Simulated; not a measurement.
Relaxations of different proposals for one formula. Ga2Br4. Multiplicity 1 throughout.

Method: PBE0/def2-SVP, restricted.

```json
[
 {"": "A", "start": "three ligands on one centre, atom Ga1", "first stationary point": "very flat minimum", "final structure": "network as at the start; three-dimensional, 5 bonds (4 Br with 1 neighbour, 1 Ga with 2 neighbours, 1 Ga with 4 neighbours)", "point group": "C3v", "ΔE (kcal/mol)": "6.0"},
 {"": "B", "start": "direct bond, ends eclipsed", "first stationary point": "very flat, torsion held by symmetry", "final structure": "network as at the start; planar, 5 bonds (4 Br with 1 neighbour, 2 Ga with 3 neighbours) [Br][Ga]([Br])[Ga]([Br])[Br]; against E: another conformation, Br–Ga–Ga–Br torsions 0/180° against 90°", "point group": "D2h", "ΔE (kcal/mol)": "0.8"},
 {"": "C", "start": "two intended bridges, planar ring", "first stationary point": "saddle of order 2 or more (D2h; mode on Br/Ga)", "final structure": "separated Br3Ga + BrGa (closest contact Ga···Br 4.4 Å), [Br][Ga]([Br])[Br].[Ga][Br]", "point group": "C2v", "ΔE (kcal/mol)": "14.8"},
 {"": "D", "start": "trans-bent", "first stationary point": "very flat, torsion held by symmetry", "final structure": "network as at the start; planar, 5 bonds (4 Br with 1 neighbour, 2 Ga with 3 neighbours) [Br][Ga]([Br])[Ga]([Br])[Br]; against E: another conformation, Br–Ga–Ga–Br torsions 0/180° against 90°", "point group": "D2h", "ΔE (kcal/mol)": "0.8"},
 {"": "E", "start": "two monomers face to face", "first stationary point": "very flat minimum", "final structure": "three-dimensional, 5 bonds (4 Br with 1 neighbour, 2 Ga with 3 neighbours) [Br][Ga]([Br])[Ga]([Br])[Br]", "point group": "D2d", "ΔE (kcal/mol)": "0.0"}
]
```

A symmetric start tends to keep its symmetry and may stop on a saddle point; such points were followed down their imaginary modes. Imaginary modes smaller than 40i cm⁻¹ were not counted, so the planar form reached by B and D may be the top of the low barrier to rotation about the Ga–Ga bond rather than a minimum. ΔE is the electronic energy of the final structure above the lowest one found. Bonds are judged by distance (1.2 times the sum of covalent radii, 1.32 for bridging hydrogen, 1.5 where pieces are held stiffly; atoms across a flat four-ring of two O, N, S or halogen bridges, and doubly bridged s-block atoms, are not joined). An optimiser finds the nearest stationary point, so a lower structure may exist.
C: Distances between the pieces and their soft modes are only loosely converged.
